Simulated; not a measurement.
Reactions of H6SSiSn, SMILES `[SiH3][SnH2][SH]`.

Computed with an electronic-structure code on PBE0-D4/def2-TZVP structures; ΔE is electronic, products minus reactants. CCSD(T)/CBS is the MP2 limit (def2-TZVPP, def2-QZVPP) plus CCSD(T) − MP2 in def2-TZVPP, frozen cores. DFT in def2-TZVPP. Elements past krypton have def2 core potentials. For Br, Ga, Ge, Sb, Sn outer-core shells are correlated without core-valence functions, which leaves a few kJ/mol of doubt a bond. Scalar relativity is left out up to krypton. Each species was taken in one conformer, which may not be the lowest.

```csv
reaction,CCSD(T)/CBS(def2) (kcal/mol)
`[SiH3][SnH2][SH]` + `OC(Cl)Br` → `OC([SiH3])Br` + `[SH][SnH2][Cl]`,?
`[SiH3][SnH2][SH]` + `C[NH][SnH]([F])[Cl]` → `C[NH][SnH2][SiH3]` + `[F][SnH]([SH])[Cl]`,4.6
`[SiH3][SnH2][SH]` + `CC(=N)O` → `C/C(O)=N\[SiH3]` + `[SH][SnH3]`,-2.6
`[SiH3][SnH2][SH]` + `[OH][SbH2]` → `[SiH3][O][SbH2]` + `[SH][SnH3]`,?
`[SiH3][SnH2][SH]` + `CNB(F)S` → `CNB(F)[SiH3]` + `[SH][SnH2][SH]`,9.9
`[SiH3][SnH2][SH]` + `FC#[C][GeH3]` → `FC#[C][GeH2][SiH3]` + `[SH][SnH3]`,3.6
`[SiH3][SnH2][SH]` + `C[CH2][Ga]([OH])[OH]` → `C[CH2][SnH2][SiH3]` + `[OH][Ga]([OH])[SH]`,-2.9
```

**Question.** Fill in the missing values. (Estimate.)

**Answer.** Computed: `[SiH3][SnH2][SH]` + `OC(Cl)Br` → `OC([SiH3])Br` + `[SH][SnH2][Cl]`: -26.9 kcal/mol; `[SiH3][SnH2][SH]` + `[OH][SbH2]` → `[SiH3][O][SbH2]` + `[SH][SnH3]`: -15.7 kcal/mol.

Largest T1 diagnostic: 0.014, for `[OH][SbH2]`.

Wall-clock times of runs on species here (5 to 14 atoms): PBE0-D4/def2-TZVPP single point (20 runs), 1 to 6 s each on 2 to 4 threads, plus one NVIDIA H100 GPU for one of the runs; PBE0-D4/def2-TZVP vibrational analysis (14 runs), 25 s to 9.3 min each on 2 to 4 threads. They ran on various AMD EPYC, Arm Neoverse and Intel Xeon processors (where recorded). Some hosts and some GPUs were shared, so the times are rough. The program was a development build.
